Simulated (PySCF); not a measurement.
Someone meant to run PySCF with WB97X/STO-3G on H$_{4}$Al$_{2}$F$_{4}$N$_{2}$, singlet, geometry from GFN2-xTB (such geometries of metal compounds can be far from the true shape).

Input for PySCF:
```python
from pyscf import gto, scf, dft

mol = gto.Mole()
mol.atom = '''
Al    1.33960302   -0.03754370   -0.02290209
Al   -1.33960302    0.03754370    0.02290209
N     0.03897850    1.40301869   -0.02003304
H     0.04165688    2.00172129   -0.84482882
H     0.07019173    2.02423356    0.78734413
F     2.12685349   -0.03881342    1.41993496
F     2.07594863   -0.07897428   -1.49178681
N    -0.03897850   -1.40301869    0.02003304
H    -0,07019173   -2.02423356   -0.78734413
H    -0.04165688   -2.00172129    0.84482882
F    -2.07594863    0.07897428    1.49178681
F    -2.12685349    0.03881342   -1.41993496
'''
mol.basis = 'sto-3g'
mol.verbose = 4
mol.build()

mf = dft.RKS(mol)
mf.xc = 'wb97x'
mf.kernel()
```

It wrote (shortened):

```
cycle= 29 E= -982.368426000771  delta_E= 0.00494  |g|= 0.548  |ddm|= 0.0651
  HOMO = -0.156244969964805  LUMO = -0.0601079013531848  gap/eV = 2.61602
cycle= 30 E= -982.348262269028  delta_E= 0.0202  |g|= 0.594  |ddm|= 0.188
  HOMO = -0.157940118202454  LUMO = -0.064090948508106  gap/eV = 2.55377
cycle= 31 E= -982.357085109013  delta_E= -0.00882  |g|= 0.573  |ddm|= 0.309
  HOMO = -0.149502461367717  LUMO = 0.0194010586346534  gap/eV = 4.59610
cycle= 32 E= -982.464396479143  delta_E= -0.107  |g|= 0.455  |ddm|= 2.86
  HOMO = -0.16248610783468  LUMO = 0.0405226363457227  gap/eV = 5.52415
cycle= 33 E= -982.451776297066  delta_E= 0.0126  |g|= 0.49  |ddm|= 0.0874
  HOMO = -0.103757577485072  LUMO = -0.0688248818282371  gap/eV = 0.95057
cycle= 34 E= -982.48668503175  delta_E= -0.0349  |g|= 0.387  |ddm|= 0.182
  HOMO = -0.00292991460638259  LUMO = 0.0612119300972879  gap/eV = 1.74539
cycle= 35 E= -982.150125798074  delta_E= 0.337  |g|= 0.919  |ddm|= 2.92
  HOMO = 0.0178901984430825  LUMO = 0.079121319092105  gap/eV = 1.66618
cycle= 36 E= -982.125755640884  delta_E= 0.0244  |g|= 0.943  |ddm|= 0.139
  HOMO = 0.0178093319054832  LUMO = 0.080382024449515  gap/eV = 1.70269
cycle= 37 E= -982.121068763058  delta_E= 0.00469  |g|= 0.95  |ddm|= 0.171
  HOMO = 0.00198238857574828  LUMO = 0.0677413120362431  gap/eV = 1.78939
cycle= 38 E= -982.141412094088  delta_E= -0.0203  |g|= 0.923  |ddm|= 0.0731
  HOMO = -0.0203890493754042  LUMO = 0.0493248245448304  gap/eV = 1.89701
cycle= 39 E= -982.166051496616  delta_E= -0.0246  |g|= 0.888  |ddm|= 0.0797
  HOMO = 0.0188414087127394  LUMO = 0.080816420592255  gap/eV = 1.68643
cycle= 40 E= -982.117543238985  delta_E= 0.0485  |g|= 0.953  |ddm|= 0.133
  HOMO = 0.0188227609444052  LUMO = 0.0816103336157511  gap/eV = 1.70854
cycle= 41 E= -982.115864051479  delta_E= 0.00168  |g|= 0.954  |ddm|= 0.0467
  HOMO = -0.134464688141778  LUMO = -0.0416290543329655  gap/eV = 2.52619
cycle= 42 E= -982.288279777859  delta_E= -0.172  |g|= 0.671  |ddm|= 0.471
  HOMO = -0.391705093480996  LUMO = 0.0835596413215329  gap/eV = 12.93261
cycle= 43 E= -982.223415580881  delta_E= 0.0649  |g|= 0.884  |ddm|= 3.02
  HOMO = -0.240769669086372  LUMO = 0.149085921351645  gap/eV = 10.60851
cycle= 44 E= -982.373815245312  delta_E= -0.15  |g|= 0.656  |ddm|= 0.452
  HOMO = -0.142272374772899  LUMO = -0.0789809497557937  gap/eV = 1.72225
cycle= 45 E= -982.322308489169  delta_E= 0.0515  |g|= 0.601  |ddm|=  2.9
  HOMO = -0.134701581887805  LUMO = -0.0846261479516929  gap/eV = 1.36262
cycle= 46 E= -982.339021121617  delta_E= -0.0167  |g|= 0.578  |ddm|= 0.157
  HOMO = -0.11035719744823  LUMO = -0.102940428176296  gap/eV = 0.20182
cycle= 47 E= -982.353070895838  delta_E= -0.014  |g|= 0.531  |ddm|= 0.235
  HOMO = -0.146065232795334  LUMO = -0.05414452024934  gap/eV = 2.50129
cycle= 48 E= -982.311921965713  delta_E= 0.0411  |g|= 0.645  |ddm|= 0.301
  HOMO = -0.13024291274056  LUMO = -0.0886563105826875  gap/eV = 1.13163
cycle= 49 E= -982.347926989719  delta_E= -0.036  |g|= 0.557  |ddm|=  0.3
  HOMO = -0.112824849537603  LUMO = -0.0879895110534887  gap/eV = 0.67580
cycle= 50 E= -982.469686724213  delta_E= -0.122  |g|= 0.441  |ddm|= 2.87
SCF not converged.
SCF energy = -982.469686724213
```

Find the mistake and give the fix.

A coordinate of atom 9 has a decimal comma. The run doesn't converge: `SCF not converged.`. Mend: use a decimal point.
```diff
-H    -0,07019173   -2.02423356   -0.78734413
+    H    -0.07019173   -2.02423356   -0.78734413
```
The mended run converges to -983.32208 Eh.
